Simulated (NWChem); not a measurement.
```
            SMILES  formula  geometry optimised at
-  ---------------  -------  ---------------------
A     [CH3][Cd][I]   CH3CdI          PBE0/def2-SVP
B           [InH3]     InH3    PBE-D3(BJ)/def2-SVP
C             COBS   CH5BOS          PBE0/def2-SVP
D  [OH2]->[Ag][Cl]  AgH2OCl          PBE0/def2-SVP
```

**Question.** Rank by dipole moment, lowest first, as NWChem gives it at PBE/def2-SVP; def2 core potentials past Kr. Flexible species stand in one conformer each, which need not be the lowest.

**Answer.** B (0.00 D), C (0.83 D), A (2.68 D), D (8.15 D)
